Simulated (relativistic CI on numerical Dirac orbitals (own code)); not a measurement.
**Calculated levels, Md69+**

These numbers are calculated, not measured: Dirac-Coulomb-Breit CI, orbitals from a KLI potential per configuration, model QED (radiative potential, 1s self-energy scaled to tabulated hydrogen-like ionisation energies), unscaled Slater integrals (own radial code, finite nucleus).

Configurations in the expansion (outside the closed core [Ar] 3d10): 4s2 4p2, 4s2 4p 4d, 4s 4p3, 4s2 4d2, 4p4, 4s2 4p 4f, 4s 4p2 4d, 4s2 4f2, 4s 4p2 4f, 4p2 4d2, 4s2 4d 4f, 4s 4p 4d2, 4p3 4d, 4p2 4f2, 4s 4p 4d 4f, 4p3 4f. Levels of other configurations are missing.

The lowest level is 4s2 4p2 3P_0, with 68 % of that term; Hund's rules for 4s2 4p2 give 3P with J = 0, in agreement.

| No. | Configuration | Term | J | E (eV) | % | Landé g | Lifetime (s) |
| --- | --- | --- | --- | --- | --- | --- | --- |
| 1 | 4s2 4p2 | 3P | 0 | 0.00 | 68 |  |  |
| 2 | 4s2 4p2 | 3P | 1 | 516.27 | 100 | 1.490 | 1.27e-09 |
| 3 | 4s2 4p2 | 1D | 2 | 522.72 | 66 | 1.158 | 8.39e-09 |
| 4 | 4s 4p3 | 3P° | 2 | 692.48 | 48 | 1.506 | 1.37e-11 |
| 5 | 4s 4p3 | 1P° | 1 | 715.27 | 29 | 1.110 | 1.72e-13 |
| 6 | 4s2 4p 4d | 3F° | 2 | 768.13 | 75 | 0.752 | 1.82e-11 |
| 7 | 4s2 4p 4d | 3D° | 1 | 800.28 | 48 | 0.844 | 4.79e-14 |
| 8 | 4s2 4p 4d | 3P° | 2 | 886.33 | 47 | 1.282 | 6.71e-13 |
| 9 | 4s2 4p 4d | 3F° | 3 | 888.16 | 48 | 1.102 | 8.57e-13 |
| 10 | 4s 4p2 4d | 3D | 1 | 946.29 | 47 | 0.465 | 6.24e-12 |
| 11 | 4s 4p2 4d | 3D | 2 | 952.89 | 30 | 1.111 | 6.20e-12 |
| 12 | 4s2 4p2 | 3P | 2 | 1044.20 | 65 | 1.317 | 2.80e-10 |
| 13 | 4s2 4p2 | 1S | 0 | 1058.75 | 67 |  | 2.69e-10 |
| 14 | 4s 4p2 4d | 3D | 3 | 1060.26 | 37 | 1.332 | 8.38e-13 |
| 15 | 4s 4p2 4d | 3F | 2 | 1073.30 | 26 | 1.036 | 7.74e-13 |
| 16 | 4s2 4p 4f | 3G | 3 | 1154.54 | 73 | 0.814 | 1.06e-12 |
| 17 | 4s2 4p 4f | 3F | 2 | 1165.16 | 45 | 0.877 | 1.09e-12 |
| 18 | 4s2 4p 4f | 3D | 3 | 1192.83 | 53 | 1.194 | 1.57e-12 |
| 19 | 4s2 4p 4f | 3G | 4 | 1193.30 | 42 | 1.075 | 2.05e-12 |
| 20 | 4s 4p3 | 3D° | 2 | 1200.25 | 49 | 1.549 | 4.07e-13 |
| 21 | 4s 4p3 | 3D° | 3 | 1215.22 | 98 | 1.317 | 4.97e-13 |
| 22 | 4s 4p3 | 3P° | 0 | 1223.83 | 95 |  | 2.29e-13 |
| 23 | 4s 4p3 | 3P° | 1 | 1237.44 | 41 | 1.300 | 1.35e-13 |
| 24 | 4s 4p3 | 1D° | 2 | 1238.69 | 70 | 1.084 | 9.68e-14 |
| 25 | 4s 4p3 | 3S° | 1 | 1241.82 | 35 | 1.332 | 7.23e-14 |
| 26 | 4s2 4p 4d | 3D° | 2 | 1311.60 | 48 | 1.050 | 5.36e-14 |
| 27 | 4s2 4p 4d | 3F° | 3 | 1313.31 | 49 | 1.072 | 8.26e-14 |
| 28 | 4s2 4p 4d | 3P° | 0 | 1314.40 | 94 |  | 6.74e-14 |
| 29 | 4s2 4p 4d | 3P° | 1 | 1314.57 | 53 | 1.090 | 6.33e-14 |
| 30 | 4s 4p2 4f | 3F° | 2 | 1334.73 | 45 | 0.645 | 7.33e-13 |

Energies count from the lowest computed level; ° marks odd parity; lifetimes are radiative, by E1, M1, E2, M2 decay to levels of this space only.

The mean weight of the leading LS term, summed over parents, in these 30 levels is 56 %, and that of the leading jj configuration (from the same eigenvectors) 97 %, so jj coupling describes them better and the LS labels are nominal.

At this charge energies of transitions that change n are usually good to better than 1 %, and those within a shell (Δn = 0) to a few per cent.

LS names give the leading component of a level, which can be under half, so a name can repeat, a term be missing and a line seem to break the LS rules.

Run time: the calculation behind this took 1 s of wall time on one thread (processor not recorded).
